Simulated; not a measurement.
A set of 12 reactions (isomerisation), with CCSD(T)/CBS values in kJ/mol:

```json
{"reaction": "`C=C/C=C/C#N` → `c1ccncc1`", "ΔE": "-111.7"}
{"reaction": "`[CH3][Ge]([OH])([OH])[F]` → `[OH][GeH]([OH])[CH2]F`", "ΔE": "213.2"}
{"reaction": "`NC[SiH]([SiH3])S` → `CS[SiH](N)[SiH3]`", "ΔE": "-88.3"}
{"reaction": "`[SiH3]C#CS` → `C1=CS[SiH2]1`", "ΔE": "-129.5"}
{"reaction": "`OB(F)[SiH2]Br` → `O[SiH2]B(F)Br`", "ΔE": "74.6"}
{"reaction": "`O/C=C(\\Cl)[SiH2]O` → `Cl[SiH2]OC1CO1`", "ΔE": "-14.8"}
{"reaction": "`C=C(S)OC` → `C=C(O)SC`", "ΔE": "-38.8"}
{"reaction": "`C[CH2][In]([NH2])[SH]` → `C[N](C)[InH][SH]`", "ΔE": "86.3"}
{"reaction": "`CB([SiH3])Cl` → `C[SiH2]BCl`", "ΔE": "13.4"}
{"reaction": "`O[Si]1(S)CO1` → `O[SiH]1OCS1`", "ΔE": "-79.1"}
{"reaction": "`CC1(O)NCS1` → `NC(S)CC=O`", "ΔE": "-5.9"}
{"reaction": "`CO[Si]1(F)CO1` → `O=C[SiH](O)CF`", "ΔE": "200.4"}
```

Calculated with an electronic-structure code (gas phase, PBE0-D4/def2-TZVP geometries, no zero-point term in ΔE). CCSD(T)/CBS is the MP2 limit (def2-TZVPP, def2-QZVPP) plus CCSD(T) − MP2 in def2-TZVPP, frozen cores. Double bonds are as drawn, so ΔE can hold a change between cis and trans. DFT in def2-TZVPP. Elements past krypton have def2 core potentials. For Br, Ge, In outer-core shells are correlated without core-valence functions, which leaves a few kJ/mol of doubt a bond. Scalar relativity is left out up to krypton. Each species was taken in one conformer, which may not be the lowest.

(1) Give the mean, mean absolute and largest difference (level minus CCSD(T)/CBS, kJ/mol) for: PBE-D4, PBE0-D4, ωB97X-V, ωB97M-V, B2PLYP, PBE, r2SCAN, HF/def2-TZVPP, SCS-MP2/def2-TZVPP, CCSD/def2-TZVPP, HF/def2-QZVPP, MP2/def2-QZVPP, HF/CBS(def2), MP2/CBS(def2). (An estimate is asked.)

The largest T1 diagnostic in the set is 0.015, for `C[N](C)[InH][SH]` (customary mark 0.02).

CCSD(T)/CBS is a level of theory with its own doubt, and the functionals carry their triple-zeta basis error, so these figures describe this set and don't rank the functionals.

Answers

(1) The program gave:
```json
{"level": "PBE-D4", "mean": "-4.1", "mean absolute": "8.4", "largest": "-20.9"}
{"level": "PBE0-D4", "mean": "-4.9", "mean absolute": "9.2", "largest": "-31.7"}
{"level": "ωB97X-V", "mean": "-5.0", "mean absolute": "7.6", "largest": "-21.9"}
{"level": "ωB97M-V", "mean": "-2.5", "mean absolute": "4.7", "largest": "-12.0"}
{"level": "B2PLYP", "mean": "-0.1", "mean absolute": "4.3", "largest": "14.9"}
{"level": "PBE", "mean": "-3.3", "mean absolute": "7.6", "largest": "-20.9"}
{"level": "r2SCAN", "mean": "-1.7", "mean absolute": "4.6", "largest": "-17.3"}
{"level": "HF/def2-TZVPP", "mean": "-2.4", "mean absolute": "11.8", "largest": "-25.6"}
{"level": "SCS-MP2/def2-TZVPP", "mean": "1.1", "mean absolute": "4.9", "largest": "15.1"}
{"level": "CCSD/def2-TZVPP", "mean": "0.3", "mean absolute": "4.5", "largest": "-10.9"}
{"level": "HF/def2-QZVPP", "mean": "-2.2", "mean absolute": "11.5", "largest": "-25.9"}
{"level": "MP2/def2-QZVPP", "mean": "0.8", "mean absolute": "5.5", "largest": "-16.7"}
{"level": "HF/CBS(def2)", "mean": "-2.2", "mean absolute": "11.5", "largest": "-25.9"}
{"level": "MP2/CBS(def2)", "mean": "0.7", "mean absolute": "6.0", "largest": "-19.2"}
```

Wall-clock times of runs on species here (8 to 14 atoms): PBE-D4/def2-TZVPP single point (24 runs), 1.2 to 4.9 s each on 2 to 4 threads, plus one NVIDIA H100 GPU for 6 of the runs; wB97X-V/def2-TZVPP single point (24 runs), 2.2 to 14 s each on 2 to 4 threads, plus one NVIDIA H100 GPU for 6 of the runs; wB97M-V/def2-TZVPP single point (24 runs), 3.3 to 20 s each on 2 to 4 threads, plus one NVIDIA H100 GPU for 6 of the runs; MP2/def2-QZVPP single point (24 runs), 3.5 to 53 s each on 2 to 4 threads, plus one NVIDIA H100 GPU for 6 of the runs; PBE0-D4/def2-TZVP relaxation (24 runs), 7.5 s to 4.2 min each on 2 to 4 threads, plus one NVIDIA H100 GPU for 6 of the runs; PBE0-D4/def2-TZVP vibrational analysis (10 runs), 60 s to 7.9 min each on 2 to 4 threads. They ran on various AMD EPYC, Arm Neoverse and Intel Xeon processors (where recorded). Some hosts and some GPUs were shared, so the times are rough. The program was a development build.
